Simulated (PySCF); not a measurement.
Compound: C7H15OPS.
Structure used (PBE0-D3(BJ)/def2-SVP), in Å, numbered top down from 1:
```xyz
25
C7H15OPS angstrom
O      3.4783    0.9750   -0.9641
C      2.8442    0.0593   -0.1359
P      1.0601   -0.0398   -0.6062
S      0.9502   -0.3329   -2.5477
C      0.3505   -1.3870    0.4069
C     -1.0634   -1.7889   -0.0038
C     -2.1770   -0.8504    0.4458
C     -2.0905    0.6009   -0.0299
C     -1.0192    1.4503    0.6693
C      0.3176    1.5517   -0.0577
H      3.1612    0.7850   -1.8664
H      2.9411    0.3890    0.9121
H      3.2534   -0.9697   -0.2112
H      1.0399   -2.2330    0.2503
H      0.4138   -1.1041    1.4725
H     -1.2664   -2.7923    0.4043
H     -1.0783   -1.8920   -1.1025
H     -3.1316   -1.2771    0.0968
H     -2.2348   -0.8548    1.5500
H     -3.0726    1.0670    0.1453
H     -1.9321    0.6268   -1.1227
H     -0.8639    1.0696    1.6937
H     -1.3914    2.4796    0.7960
H      0.2102    2.1246   -0.9912
H      1.0662    2.0790    0.5552
```

Level: PBE0/pcSseg-1 in PySCF, non-relativistic, on one gas-phase PBE0-D3(BJ)/def2-SVP geometry that isn't relaxed in the solvent. The solvent is an IEF-PCM continuum (cavity from Bondi-type radii × 1.2). Specific hydrogen bonds and non-electrostatic terms are outside this model.

Gas phase at PBE0/pcSseg-1: HOMO -6.42 eV, LUMO 0.58 eV, dipole 4.73 D.

**Question.** What does the continuum do to the energy, the frontier levels and the dipole at PBE0/pcSseg-1 in chloroform and acetone?

**Answer.** 
| solvent | ε | E(solvent) − E(gas) (kJ/mol) | polarisation term (kJ/mol) | distortion of the solute (kJ/mol) | HOMO (eV) | LUMO (eV) | dipole (D) |
| --- | --- | --- | --- | --- | --- | --- | --- |
| chloroform | 4.711 | -28.82 | -33.82 | 5.00 | -6.61 | 0.82 | 6.15 |
| acetone | 20.49 | -39.25 | -49.21 | 9.96 | -6.70 | 0.86 | 6.76 |

Polarisation term: ½ Σ q·V over the induced surface charges. Distortion: the rise of the solute's own energy as its density leaves the gas-phase optimum. From chloroform to acetone the lowering changes by a factor 1.36, Onsager's factor (ε − 1)/(2ε + 1) by 1.30 and ε itself by 4.3.

**Question.** Which radius a makes the point-dipole formula ΔE = −[(ε − 1)/(2ε + 1)]·μ²/a³ give the value in acetone, with the gas-phase dipole?

**Answer.** μ = 1.860 au and |ΔE| = 0.01495 Eh give a = 2.52 Å; the farthest nucleus lies 3.76 Å from the centroid of the nuclei, so such a sphere wouldn't even hold the nuclei. The formula assumes a rigid point dipole at the centre of a sphere.

**Question.** Give the dipole vector in the frame of the coordinates (D, pointing from negative to positive charge), gas and acetone.

**Answer.** Gas (-1.78, -0.38, 4.36), solvent (-1.88, -0.41, 6.48). Its length changes by +43 % and its direction by 6°.

**Question.** Which ESP-fitted charges (PBE0/pcSseg-1) respond most in acetone (means over atoms taken as equivalent)?

**Answer.** 
```
  atoms                     environment  gas (e)  solvent (e)  change
     S4              sulfur bonded to P   -0.367       -0.505  -0.138
     P3  phosphorus bonded to 3 C and S   +0.117       +0.229  +0.112
     O1                  alcohol oxygen   -0.496       -0.551  -0.055
 C5/C10  sp3 carbon bound to phosphorus   -0.219       -0.241  -0.022
H15/H25              methylene hydrogen   +0.118       +0.139  +0.021
    H11               hydroxyl hydrogen   +0.347       +0.367  +0.020
```

**Question.** Which Mayer bond orders change most in acetone?

**Answer.** 
```json
{"bond": "P3–S4", "length (Å)": "1.967", "gas": "1.667", "solvent": "1.546", "change": "-0.121"}
{"bond": "P3–C5", "length (Å)": "1.829", "gas": "0.893", "solvent": "0.924", "change": "+0.031"}
{"bond": "O1–C2", "length (Å)": "1.388", "gas": "0.981", "solvent": "0.959", "change": "-0.022"}
{"bond": "C2–P3", "length (Å)": "1.848", "gas": "0.909", "solvent": "0.929", "change": "+0.020"}
{"bond": "C10–P3", "length (Å)": "1.840", "gas": "0.852", "solvent": "0.872", "change": "+0.020"}
{"bond": "C5–H14", "length (Å)": "1.102", "gas": "0.931", "solvent": "0.924", "change": "-0.007"}
{"bond": "C5–H15", "length (Å)": "1.104", "gas": "0.914", "solvent": "0.908", "change": "-0.006"}
{"bond": "C6–H17", "length (Å)": "1.104", "gas": "0.930", "solvent": "0.935", "change": "+0.005"}
```

**Question.** How do the nuclear quadrupole coupling constants eQVzz/h respond in acetone?

**Answer.** 
```
  nucleus  Q (barn)  gas (MHz)  solvent (MHz)  η gas  η solvent
17O at O1   -0.0256      11.64          11.48   0.92       0.90
33S at S4  -0.06781     -36.30         -34.74   0.18       0.16
```

On Arm Neoverse V1, one thread, on a shared host, this took 71 s and 1.5 GiB of memory at its peak. This is the whole shielding run at PBE0/pcSseg-1 in acetone, SCF included.
